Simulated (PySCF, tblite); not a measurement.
Isomers of [C6H11NO]+ (charge +1 and doublet state), one GFN2-xTB conformer each. Single-point energies are computed at B3LYP/pcH-1 (PySCF, gas phase, no added dispersion term), electronic only. GFN2-xTB treats the open shell by occupation alone, and not every SCF solution was tested for stability.

```tsv
SMILES	GFN2-xTB relative energy (kJ/mol)
[CH2+][CH]C(=O)N(C)CC	75.4
C[C+](C)[CH]CNC=O	0.0
[CH2+][CH]C(C)(C)NC=O	102.9
```

Conformers: `[CH2+:1][CH:2][C:3](=[O:4])[N:5]([CH3:6])[CH2:7][CH3:8]` (charge +1 and doublet state) with H–C1–C2–C3 -177° and 1°, C1–C2–C3–O4 -16°, C2–C3–N5–C6 -13°, C3–N5–C7–C8 -76°; `[CH3:1][C+:2]([CH3:3])[CH:4][CH2:5][NH:6][CH:7]=[O:8]` (charge +1 and doublet state) with C1–C2–C4–C5 -169°, C2–C4–C5–N6 -121°, C4–C5–N6–C7 9°, C5–N6–C7–O8 -3°; `[CH2+:1][CH:2][C:3]([CH3:4])([CH3:5])[NH:6][CH:7]=[O:8]` (charge +1 and doublet state) with H–C1–C2–C3 -174° and 5°, C1–C2–C3–C4 -95°, C2–C3–N6–C7 -148°, C3–N6–C7–O8 9°.

What does B3LYP/pcH-1 give for the same structures?

| SMILES | B3LYP/pcH-1 E (Eh) | B3LYP/pcH-1 (kJ/mol) | GFN2-xTB (kJ/mol) | point group |
| --- | --- | --- | --- | --- |
| C[C+](C)[CH]CNC=O | -364.97051 | 0.0 | 0.0 | C1 |
| [CH2+][CH]C(=O)N(C)CC | -364.93768 | 86.2 | 75.4 | C1 |
| [CH2+][CH]C(C)(C)NC=O | -364.91969 | 133.4 | 102.9 | C1 |

Both levels put the same isomer lowest; measured from each level's own lowest isomer, the values differ by up to 30.5 kJ/mol ([CH2+][CH]C(C)(C)NC=O: 102.9 against 133.4). 

What happens when harmonic zero-point energies from GFN2-xTB frequencies are added?

```
               SMILES  ZPE (kJ/mol)  electronic (kJ/mol)  with ZPE (kJ/mol)
    C[C+](C)[CH]CNC=O         416.2                  0.0                0.0
[CH2+][CH]C(=O)N(C)CC         410.1                 86.2               80.0
[CH2+][CH]C(C)(C)NC=O         409.6                133.4              126.8
```

The zero-point energies span 6.6 kJ/mol. The order is unchanged.

Wall times with 19 atoms in the input: PySCF (3 runs), 99 s to 1.8 min each. They ran on one thread of Arm Neoverse V1 or Intel Xeon Platinum 8259CL. The hosts were shared with other jobs.
